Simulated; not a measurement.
The same group exchange along the group F, Cl, Br.

Calculated with an electronic-structure code (gas phase, PBE0-D4/def2-TZVP geometries, no zero-point term in ΔE). CCSD(T)/CBS is the MP2 limit (def2-TZVPP, def2-QZVPP) plus CCSD(T) − MP2 in def2-TZVPP, frozen cores. This one scheme is used for every species. Functionals use def2-TZVPP. B3LYP here is the variant with VWN-RPA as its local correlation; programs differ in this. For Br outer-core shells are correlated without core-valence functions, which leaves a few kJ/mol of doubt a bond. Scalar relativity is left out up to krypton. One conformer a species, not always the lowest.

| reaction | CCSD(T)/CBS(def2) (kcal/mol) |
| --- | --- |
| `CCB(N)F` + CH₄ → `CCB(C)N` + H–F | 33.1 |
| `CCB(N)Cl` + CH₄ → `CCB(C)N` + HCl | 23.6 |
| `CCB(N)Br` + CH₄ → `CCB(C)N` + HBr | ? |

Question: Fill in the missing values. (Estimate.)

Answer: the program gave: `CCB(N)Br` + CH₄ → `CCB(C)N` + HBr: +22.7 kcal/mol.

Largest T1 diagnostic: 0.011, for `CCB(N)F`.

Wall times of runs on species here: PBE0-D4/def2-TZVP vibrational analysis (8 runs), 1.2 s to 3.7 min each. They ran on 2 to 4 threads of various AMD EPYC and Arm Neoverse processors (where recorded). Some shared hosts; development build.
